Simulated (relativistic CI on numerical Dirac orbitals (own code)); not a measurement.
# Ds65+: q coefficients and field-shift factors

These numbers are calculated, not measured: Dirac-Coulomb-Breit CI, orbitals from a KLI potential per configuration, derivatives by finite differences, unscaled Slater integrals, QED left out (own radial code, finite nucleus).

Configuration list (outside the closed core [Ar] 3d10): 4s2.4p6.4d9, 4s2.4p6.4d8.4f, 4s2.4p5.4d10, 4s2.4p5.4d9.4f, 4s.4p6.4d10, 4s.4p6.4d9.4f, 4s2.4p6.4d8.5s, 4s2.4p4.4d10.4f. Levels of other configurations are missing.

With x = (α/α₀)² − 1 an excitation energy changes as ω = ω₀ + qx; K = 2q/ω₀ is the relative enhancement. Terms are leading LS components, so labels can repeat. The field-shift factor is F = δν/δ⟨r²⟩ for the transition from the lowest level.

Lowest level 4s2.4p6.4d9 2D_5/2.

```csv
Level,ω₀ (cm⁻¹),q (cm⁻¹),F (GHz/fm²)
4s2.4p6.4d9 2D_3/2,1113527,1.167e+06,283
4s2.4p6.4d8.4f 2F°_5/2,2949386,25900,445
4s2.4p6.4d8.4f 4P°_3/2,2974216,32860,448
4s2.4p6.4d8.4f 4F°_7/2,2983421,32680,449
4s2.4p6.4d8.4f 2I°_13/2,3006087,14400,449
4s2.4p6.4d8.4f 4G°_9/2,3023729,23200,451
4s2.4p6.4d8.4f 2F°_5/2,3030351,34850,449
4s2.4p6.4d8.4f 4H°_11/2,3043641,21280,450
4s2.4p6.4d8.4f 2G°_7/2,3074414,28110,446
4s2.4p6.4d8.4f 2D°_3/2,3082893,30100,452
4s2.4p6.4d8.4f 2H°_9/2,3108973,24470,452
4s2.4p6.4d8.4f 2P°_1/2,3116198,25130,452
4s2.4p6.4d8.4f 2F°_5/2,3210603,34930,461
```

At this charge energies of transitions that change n are usually good to better than 1 %, and those within a shell (Δn = 0) to a few per cent.

Which transition from the lowest level has the largest |K|?

4s2.4p6.4d9 2D_3/2 at 1113527 cm⁻¹, K = 2.1.
